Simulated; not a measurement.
A set of 12 reactions (redistribution), with CCSD(T)/CBS values in kJ/mol:

```
                                                                                                   reaction      ΔE
                                                    `OC[SiH2]P` + `CO[SiH2]OC` → `CO[SiH2]CO` + `CO[SiH2]P`    22.6
                                `F[C]1([GeH3])O[SiH2]1` + `[SiH3]SS` → `S[S][GeH3]` + `FC1([SiH3])O[SiH2]1`     2.2
                                  `C[O][Ga]([NH2])[F]` + `[OH][GaH2]` → `C[O][Ga]([NH2])[OH]` + `[F][GaH2]`     3.2
`C[O][Ga]([NH2])[F]` + `[NH2][Ti]([NH2])([NH2])[Cl]` → `C[O][Ga]([F])[Cl]` + `[NH2][Ti]([NH2])([NH2])[NH2]`    44.2
                                                  `C[SiH2]B(N)Cl` + `FB1CC1F` → `C[SiH2]B(N)F` + `FB1CC1Cl`   -75.0
                          `C[SiH2][CH2][SbH2]` + `F[SiH2]S[SiH3]` → `C[SiH2]S[SiH2]F` + `[SiH3][CH2][SbH2]`    -9.1
                                    `C[SiH](C)O[SiH](C)C` + `[SiH3]OP` → `C[SiH](C)OP` + `C[SiH](C)O[SiH3]`    -2.6
                                                        `C[SiH2]B(N)Cl` + `BSCO` → `BS[SiH2]C` + `NB(Cl)CO`  -106.7
                                          `N[AsH]N[SiH3]` + `CNC[SiH2]Cl` → `CN[AsH]N` + `[SiH3]NC[SiH2]Cl`    23.7
                                              `C[SiH2][CH2][SbH2]` + `BSCN` → `BS[SiH2]C` + `NC[CH2][SbH2]`   -55.1
                                      `C=C(F)[CH2][InH2]` + `OCC[SiH3]` → `OC[CH2][InH2]` + `C=C(F)C[SiH3]`   -15.8
                                                    `OC[SiH2]P` + `CCS[SiH2]C` → `C[SiH2]SP` + `CC[SiH2]CO`   -24.5
```

Isolated molecules relaxed with PBE0-D4/def2-TZVP; ΔE leaves out vibrations. CCSD(T)/CBS is the MP2 limit (def2-TZVPP, def2-QZVPP) plus CCSD(T) − MP2 in def2-TZVPP, frozen cores. This one scheme is used for every species. Functionals use def2-TZVPP. B3LYP here is the variant with VWN-RPA as its local correlation; programs differ in this. Elements past krypton have def2 core potentials. For As, Ga, Ge, In, Sb, Ti outer-core shells are correlated without core-valence functions, which leaves a few kJ/mol of doubt a bond. Scalar relativity is left out up to krypton. Each species was taken in one conformer, which may not be the lowest. Close contacts that the SMILES don't draw, and that count in the energies: In···O 2.48 Å in `OC[CH2][InH2]`.

Give the mean, mean absolute and largest difference (level minus CCSD(T)/CBS, kJ/mol) for: PBE-D4, PBE0-D4, ωB97X-V, PBE, PBE0, B3LYP, HF/def2-TZVPP, MP2/def2-TZVPP, CCSD/def2-TZVPP, CCSD(T)/def2-TZVPP, HF/def2-QZVPP, SCS-MP2/def2-QZVPP, HF/CBS(def2), MP2/CBS(def2). (An estimate is asked.)

The calculation gave: 
```
             level  mean  mean absolute  largest
            PBE-D4   2.8            4.3     15.4
           PBE0-D4   1.5            2.7      6.9
           ωB97X-V   0.5            1.9      4.9
               PBE   2.4            4.5     15.7
              PBE0   1.1            2.9      8.3
             B3LYP   0.2            2.8     10.7
     HF/def2-TZVPP  -3.1            5.3     13.1
    MP2/def2-TZVPP  -0.1            2.0     -6.0
   CCSD/def2-TZVPP  -0.5            1.5     -6.0
CCSD(T)/def2-TZVPP   0.4            0.9     -2.6
     HF/def2-QZVPP  -3.2            5.5     13.7
SCS-MP2/def2-QZVPP  -0.7            1.6     -4.7
      HF/CBS(def2)  -3.2            5.5     13.7
     MP2/CBS(def2)  -0.5            2.1      6.9
```

The largest T1 diagnostic in the set is 0.025, for `[NH2][Ti]([NH2])([NH2])[Cl]` (customary mark 0.02).

CCSD(T)/CBS is a level of theory with its own doubt, and the functionals carry their triple-zeta basis error, so these figures describe this set and don't rank the functionals.

Wall times of runs on species here (4 to 21 atoms): PBE-D4/def2-TZVPP single point (43 runs), 1.4 to 15 s each on 2 to 4 threads, plus one NVIDIA H100 GPU for 4 of the runs; PBE0-D4/def2-TZVPP single point (43 runs), 1.8 to 21 s each on 2 to 4 threads, plus one NVIDIA H100 GPU for 4 of the runs; CCSD(T)/def2-QZVPP single point (4 runs), 4.3 to 23 s each on one NVIDIA H100 GPU, with 2 threads; MP2/def2-QZVPP single point (39 runs), 4.4 to 98 s each on 2 to 4 threads, plus one NVIDIA H100 GPU for 6 of the runs; CCSD(T)/def2-TZVPP single point (43 runs), 4.6 s to 9.8 min each on 2 to 4 threads, plus one NVIDIA H100 GPU for 8 of the runs; PBE0-D4/def2-TZVP vibrational analysis (32 runs), 27 s to 8.5 min each on 2 to 4 threads, plus one NVIDIA H100 GPU for one of the runs. They ran on various AMD EPYC, Arm Neoverse and Intel Xeon processors (where recorded). Some hosts and some GPUs were shared, and the program was a development build.
